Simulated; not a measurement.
Q: The curium ion Cm2+, 94 electrons, occupied as [Rn] 5f8. All-electron calculation, scalar-relativistic Kohn-Sham, r2SCAN, spin-polarised, spherical densities, finite nucleus; open shells are filled with parallel spins first (spin-orbit coupling, left out, can overturn this in heavy ions); meta-GGA in the generalised Kohn-Sham scheme; Fermi nuclear charge, rms radius 5.8153 fm. Program: a radial shooting solver on a logarithmic mesh with Libxc functionals. Some entries of the table are withheld. Estimate them.

| orbital | occ. | eigenvalue (hartree) | <r> (bohr) | <1/r> (bohr^-1) |
|---|---|---|---|---|
| 1s down | 1 | -4735.221 | 0.01280 | 132.6 |
| 1s up | 1 | -4735.220 | 0.01280 | 132.6 |
| 2s down | 1 | -901.8795 | 0.05370 | 31.31 |
| 2s up | 1 | -901.8792 | 0.05370 | 31.31 |
| 2p up | 3 | -737.9634 | 0.05065 | 25.51 |
| 2p down | 3 | -737.9634 | 0.05065 | 25.52 |
| 3s up | 1 | -231.7498 | 0.1386 | 11.51 |
| 3s down | 1 | -231.7140 | 0.1386 | 11.51 |
| 3p up | 3 | -186.5592 | 0.1438 | 9.888 |
| 3p down | 3 | -186.5216 | 0.1438 | 9.889 |
| 3d up | 5 | -149.7138 | 0.1312 | 9.116 |
| 3d down | 5 | -149.6853 | 0.1312 | 9.116 |
| 4s up | 1 | -61.16291 | 0.2987 | 5.030 |
| 4s down | 1 | -61.14639 | 0.2988 | 5.028 |
| 4p up | 3 | -46.37572 | 0.3233 | 4.383 |
| 4p down | 3 | -46.36545 | 0.3234 | 4.381 |
| 4d up | 5 | -32.28684 | 0.3349 | 3.955 |
| 4d down | 5 | -32.27386 | 0.3349 | 3.954 |
| 4f up | 7 | -17.71218 | 0.3276 | 3.612 |
| 4f down | 7 | -17.68310 | 0.3276 | 3.611 |
| 5s up | 1 | -14.24669 | 0.6167 | 2.283 |
| 5s down | 1 | -14.14655 | 0.6144 | 2.294 |
| 5p up | 3 | -9.62218 | 0.6954 | 1.960 |
| 5p down | 3 | -9.48110 | 0.6924 | 1.972 |
| 5d up | 5 | -4.92064 | (1) | 1.640 |
| 5d down | 5 | -4.74693 | (2) | 1.650 |
| 6s up | 1 | -2.53476 | 1.356 | 0.9764 |
| 6s down | 1 | -2.39125 | 1.379 | 0.9567 |
| 6p up | 3 | -1.42718 | 1.682 | (3) |
| 6p down | 3 | -1.33183 | 1.722 | (4) |
| 5f up | 7 | -0.66988 | 1.244 | 1.076 |
| 5f down | 1 | -0.50540 | 1.314 | 1.041 |

A: 
(1) 5d up <r> (bohr): 0.8086
(2) 5d down <r> (bohr): 0.8058
(3) 6p up <1/r> (bohr^-1): 0.7672
(4) 6p down <1/r> (bohr^-1): 0.7453

The run behind this took 0.28 s on one thread (processor not recorded).
